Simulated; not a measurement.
Cd VI, 43 electrons, occupied as [Ar] 3d10 4s1 4p6 4d8 (not the ground configuration). Calculated with a radial shooting solver on a logarithmic mesh with Libxc functionals: scalar-relativistic Kohn-Sham, BLYP, spin-polarised, spherical densities, finite nucleus; open shells are filled with parallel spins first (spin-orbit coupling, left out, can overturn this in heavy ions); Fermi nuclear charge, rms radius 4.6087 fm.

Unscreened Slater integrals over Kohn-Sham orbitals (hartree). They are taken over the spin-up orbitals.

\begin{tabular}{lr}
integral & value \\ \hline
F0(4d,4d) & 0.82031 \\
F2(4d,4d) & 0.41774 \\
F4(4d,4d) & 0.27726 \\
F0(4d,4p) & 0.88519 \\
F2(4d,4p) & 0.44961 \\
G1(4d,4p) & 0.57055 \\
G3(4d,4p) & 0.35303 \\
F0(4d,4s) & 0.91078 \\
G2(4d,4s) & 0.43061 \\
F0(4d,3d) & 1.0936 \\
F2(4d,3d) & 0.23449 \\
F4(4d,3d) & 0.10623 \\
G0(4d,3d) & 0.075392 \\
G2(4d,3d) & 0.088140 \\
G4(4d,3d) & 0.067281 \\
F0(4p,4p) & 0.96909 \\
F2(4p,4p) & 0.51037 \\
F0(4p,4s) & 1.0033 \\
G1(4p,4s) & 0.68350 \\
F0(4p,3d) & 1.2507 \\
F2(4p,3d) & 0.30480 \\
G1(4p,3d) & 0.097350 \\
G3(4p,3d) & 0.095307 \\
F0(4s,4s) & 1.0420 \\
F0(4s,3d) & 1.3259 \\
G2(4s,3d) & 0.10977 \\
F0(3d,3d) & 2.7178 \\
F2(3d,3d) & 1.3551 \\
F4(3d,3d) & 0.86470 \\
\end{tabular}

Derived for the open shells (J is the average intra-shell exchange parameter used in DFT+U). 4d: Racah B = F2/49 - 5 F4/441 = 0.005382 hartree, C = 35 F4/441 = 0.02200 hartree, C/B = 4.09, F4/F2 = 0.664, J = (F2 + F4)/14 = 0.04964 hartree.

Time and hardware: the calculation behind this took 0.28 s of wall time on one thread (processor not recorded).
